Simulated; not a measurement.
Basis-set extrapolation for CH7BO2Si, SMILES `CB(O)[SiH2]O` (PBE0-D4/def2-TZVP geometry, frozen core). Multiplicity 1, RHF reference.

```tsv
	def2-TZVPP	def2-QZVPP
HF	-505.490419	-505.509897
MP2 correlation	-0.881480	-0.948132
CCSD(T) correlation	-0.957234	not run
```

Energies in hartree. Use E(X) = E(∞) + A·exp(−7.88·√X) for Hartree–Fock and E(X) = E(∞) + B·X^(−2.97) for correlation, with X = 3 and 4, and add CCSD(T) minus MP2 of the smaller set to the MP2 limit.

Problem. What is the CCSD(T) energy at the basis-set limit?

Solution. HF limit: -505.509897 + (-0.019478) × 0.13774 = -505.51258. MP2 limit: -0.948132 + (-0.066652) × 0.74074 = -0.99750. Higher-order term: -0.957234 − (-0.881480) = -0.07575. Total: -506.58583 hartree, 3.76 eV below CCSD(T)/def2-TZVPP.

Wall-clock times of runs on this molecule (12 atoms): PBE0-D4/def2-TZVPP single point, 3 s; CCSD(T)/def2-TZVPP single point, 3.4 min. They ran on 4 threads of Arm Neoverse V1. The hosts were shared, so the times are rough. The program was a development build.
